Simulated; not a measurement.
Species: BiBr, charge 0, multiplicity 3. SMILES: [Br][Bi]
Structure (B3LYP-D3(BJ)/def2-TZVP minimum search):
```xyz
2

Bi     0.0000     0.0000    -0.7739
Br     0.0000     0.0000     1.8353
```
Charge 0, spin multiplicity 3.

Wanted: vertical ionisation energy (to the doublet state of charge +1; each state is the SCF solution reached for its spin), in eV. Correlated levels leave the core frozen; radicals and triplets are spin-unrestricted; no spin-orbit term is included. The frozen core is the preceding noble-gas configuration, with the filled d and f shells of earlier blocks. Past Kr the def2 sets carry scalar-relativistic core potentials. CBS marks a two-point X^-3 extrapolation of the correlation energy; Hartree-Fock from the larger set.

CCSD(T)/CBS(def2-TZVPPD,def2-QZVPPD) gives 8.37 eV.

Question: Another calculation gave 8.42 eV. Which level was it?
(A) CAM-B3LYP/def2-TZVPD
(B) SVWN5/def2-TZVPD
(C) PBE/def2-TZVPD

Answer: A, CAM-B3LYP/def2-TZVPD. The others give 8.12 (PBE), 8.28 (SVWN5) eV.
